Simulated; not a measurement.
Reaction: BH2SeCl (SMILES ClB[SeH]) → BHSeCl (SMILES [SeH][B]Cl, doublet) + H (doublet) (the B-H bond breaks)
Each species at its own B3LYP-D3(BJ)/def2-TZVP minimum.

Total energies in hartree. UHF or UKS for unpaired electrons; spin-orbit terms are left out. Cores are frozen in correlated methods (noble-gas shells, and filled d and f shells in the p block). No relativity. Where a partner has so few electrons that a lower coupled-cluster level is exact, that level stands in.

```csv
species,HF/def2-TZVPP,CCSD(T)/def2-TZVPP,HF/def2-QZVPP,CCSD(T)/def2-QZVPP,CCSD(T)/def2-SVP,CCSDT(Q)/def2-SVP
1: BH2SeCl (SMILES [SeH]BCl),-2885.27163,-2885.77972,-2885.33257,-2885.87909,-2885.17742,-2885.17908
"2: BHSeCl (SMILES [SeH][B]Cl, doublet)",-2884.63370,-2885.10898,-2884.69453,-2885.20727,-2884.51103,-2884.51290
3: H (doublet),-0.49981,-0.49981,-0.49998,-0.49998,-0.49928,-0.49928
```

Question: Work out the bond dissociation energy (electronic) in kcal/mol: take Hartree-Fock from def2-QZVPP, extrapolate the CCSD(T) correlation energy as X^-3 (X = 3, 4), and add CCSDT(Q) - CCSD(T) in def2-SVP. 1 hartree = 627.51 kcal/mol.

Answer: 
Species 1: correlation (64·(-0.54652) - 27·(-0.50809))/37 = -0.57456; step -0.00166; E1 = -2885.33257 + (-0.57456) + (-0.00166) = -2885.90879
Species 2: correlation (64·(-0.51274) - 27·(-0.47528))/37 = -0.54008; step -0.00187; E2 = -2884.69453 + (-0.54008) + (-0.00187) = -2885.23648
Species 3: correlation (64·(0.00000) - 27·(0.00000))/37 = 0.00000; step +0.00000; E3 = -0.49998 + (0.00000) + (+0.00000) = -0.49998
-1·E1 +1·E2 +1·E3 = 0.17233 hartree = 108.1 kcal/mol.
